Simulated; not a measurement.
Species: CH7N2Si, charge 0, multiplicity 2. It need not be the lowest isomer of its formula. 
Geometry from a B3LYP-D3(BJ)/def2-TZVP optimisation:
SMILES: C[Si](N)N
```xyz
11

C      1.5264    -0.8564     0.2954
Si    -0.0278    -0.0566    -0.4195
N     -1.5089    -0.6880     0.1919
N      0.0189     1.5944     0.1066
H      1.5367    -0.7363     1.3831
H      2.4316    -0.4057    -0.1175
H      1.5477    -1.9228     0.0674
H     -2.0454    -1.3937    -0.2816
H     -2.0058    -0.2606     0.9585
H     -0.7093     2.2329    -0.1760
H      0.9049     2.0719     0.1772
```
Charge 0, spin multiplicity 2.

Total electronic energies in hartree. Valence correlation only, unless marked. Open shells are spin-unrestricted. No spin-orbit coupling. No relativistic terms. CBS(X,Y): correlation extrapolated as X^-3; Hartree-Fock from the larger set. The bracket is a focal-point correction in the basis named.

```json
[
 {"level": "HF/STO-3G", "program": "unnamed code", "energy (Eh)": "-434.55205"},
 {"level": "HF/6-31G*", "program": "unnamed code", "energy (Eh)": "-439.77245"},
 {"level": "HF/aug-cc-pV(T+d)Z", "program": "unnamed code", "energy (Eh)": "-439.89114"},
 {"level": "HF/cc-pVTZ", "program": "unnamed code", "energy (Eh)": "-439.88141"},
 {"level": "PBE/def2-TZVPD", "program": "unnamed code", "energy (Eh)": "-441.07193"},
 {"level": "PBE-D3(BJ)/def2-TZVPD", "program": "unnamed code + dftd3", "energy (Eh)": "-441.08004"},
 {"level": "PBE-D4/def2-TZVPD", "program": "unnamed code + dftd4", "energy (Eh)": "-441.07972"},
 {"level": "BLYP-D4/def2-TZVPD", "program": "unnamed code + dftd4", "energy (Eh)": "-441.36558"},
 {"level": "LC-wPBE-D3(BJ)/def2-TZVPD", "program": "unnamed code + dftd3", "energy (Eh)": "-441.24349"},
 {"level": "B2GP-PLYP/def2-TZVPD", "program": "unnamed code", "energy (Eh)": "-441.09163"},
 {"level": "B2PLYP-D3(BJ)/def2-TZVPD", "program": "unnamed code + dftd3", "energy (Eh)": "-441.16928"},
 {"level": "MP2/6-31G", "program": "unnamed code", "energy (Eh)": "-440.03443"},
 {"level": "MP2/cc-pV(T+d)Z", "program": "unnamed code", "energy (Eh)": "-440.59955"},
 {"level": "RI-MP2/aug-cc-pV(Q+d)Z", "program": "unnamed code", "energy (Eh)": "-440.67345"},
 {"level": "RI-MP2/cc-pV(Q+d)Z", "program": "unnamed code", "energy (Eh)": "-440.66518"},
 {"level": "SCS-MP2/cc-pV(D+d)Z", "program": "unnamed code", "energy (Eh)": "-440.37812"},
 {"level": "SCS-MP2/cc-pV(Q+d)Z", "program": "unnamed code", "energy (Eh)": "-440.66871"},
 {"level": "CCSD/STO-3G", "program": "unnamed code", "energy (Eh)": "-434.76756"},
 {"level": "CCSD/aug-cc-pV(D+d)Z", "program": "unnamed code", "energy (Eh)": "-440.48555"},
 {"level": "CCSD(T)/STO-3G", "program": "unnamed code", "energy (Eh)": "-434.77006"},
 {"level": "CCSD(T)/aug-cc-pV(T+d)Z", "program": "unnamed code", "energy (Eh)": "-440.68573"},
 {"level": "RI-MP2/CBS(aug-cc-pV(T+d)Z,aug-cc-pV(Q+d)Z)+[CCSD(T)-MP2]/aug-cc-pV(D+d)Z", "program": "unnamed code", "energy (Eh)": "-440.7702"},
 {"level": "CCSD(T)/CBS(cc-pV(T+d)Z,cc-pV(Q+d)Z)", "program": "unnamed code", "energy (Eh)": "-440.7603"}
]
```

Totals of different functionals don't rank their quality; only differences between species are comparable.
